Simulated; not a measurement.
H2BO2, charge +1, singlet, at a GFN2-xTB geometry (a state made from the parent by changing its charge); the program with MP2/def2-SV(P).

The input:
Input:
```yaml
crystal:
  periodic: [false, false, false]
  atoms:
    - {symbol: O, position_ang: [1.14874976, 0.11439315, -0.40506239]}
    - {symbol: B, position_ang: [0.00000000, 0.00000000, -0.00000000]}
    - {symbol: O, position_ang: [-1.14874976, -0.11439315, 0.40506239]}
    - {symbol: H, position_ang: [2.04754253, 0.12724680, -0.72918209]}
    - {symbol: H, position_ang: [-2.04754253, -0.12724680, 0.72918209]}
basis:
  gaussian:
    orbitals: def2-SV_P_.json
total_charge: 1
magnetization: {spin_polarized: false}
correlation: {method: mp2}
```
The basis file holds def2-SV(P) in the JSON format of the Basis Set Exchange.

The log (banner, timings and long lists left out):

```
Functional definition: HF
460 factors; integrals over basis functions are off by at most 1.0e-3 eV
mean field evaluation 1: about -4762.1558 eV, gradient 6.0e1 eV
mean field evaluation 2: about -4762.1577 eV, gradient 6.0e1 eV
mean field evaluation 4: about -4768.1684 eV, gradient 2.1e0 eV
mean field evaluation 8: about -4768.1840 eV, gradient 5.1e-5 eV
mean field -4768.18395629 eV, -175.2275284023 hartree, gradient 1.2e-6 eV, S^2 0.000000; 0 other end points of the search recorded, 0 dependent functions left out
3 core orbitals not correlated
reference -4768.18395629 eV, -175.2275284023 hartree; 8, 8 occupied and 35, 35 virtual orbitals, 460 factors
second order -11.47909603 eV of doubles, -0.00000000 eV of singles
Total energy: -4779.66305231 eV, -175.6493774005 hartree
```
